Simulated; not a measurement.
Reactions of `C[O][GeH2][I]`.

Calculated with an electronic-structure code (gas phase, PBE0-D4/def2-TZVP geometries, no zero-point term in ΔE). CCSD(T)/CBS adds triple-zeta CCSD(T) − MP2 to the extrapolated MP2 energy (def2 sets, frozen cores). This one scheme is used for every species. Functionals use def2-TZVPP. def2 core potentials past Kr. For Ge, I, Ti outer-core shells are correlated without core-valence functions, which leaves a few kJ/mol of doubt a bond. Scalar relativity is left out up to krypton. One conformer a species, not always the lowest.

```
                                                                                 reaction  PBE0-D4 (kcal/mol)  MP2/CBS(def2) (kcal/mol)  CCSD(T)/CBS(def2) (kcal/mol)
                     `C[O][GeH2][I]` + `O[Si](O)(O)O` → `CO[Si](O)(O)O` + `[OH][GeH2][I]`                 0.1                       0.8                           0.7
                          `C[O][GeH2][I]` + `C[SiH](C)I` → `[I][GeH2][I]` + `CO[SiH](C)C`               -14.6                     -13.6                         -14.0
                       `C[O][GeH2][I]` + `N[SiH](S)Cl` → `CN[SiH](S)Cl` + `[OH][GeH2][I]`                -6.7                      -6.7                          -6.0
`C[O][GeH2][I]` + `[OH][Ti]([OH])([OH])[F]` → `C[O][GeH2][OH]` + `[OH][Ti]([OH])([F])[I]`                 5.7                       3.4                           4.9
```

Largest T1 diagnostic: 0.023, for `[OH][Ti]([OH])([OH])[F]`.

Wall-clock times of runs on species here (5 to 15 atoms): PBE0-D4/def2-TZVPP single point (12 runs), 1.5 to 13 s each on 2 to 4 threads; CCSD(T)/def2-TZVPP single point (12 runs), 10 s to 11 min each on 2 to 4 threads, plus one NVIDIA H100 GPU for one of the runs. They ran on various AMD EPYC and Arm Neoverse processors (where recorded). Some hosts and some GPUs were shared, and the program was a development build.
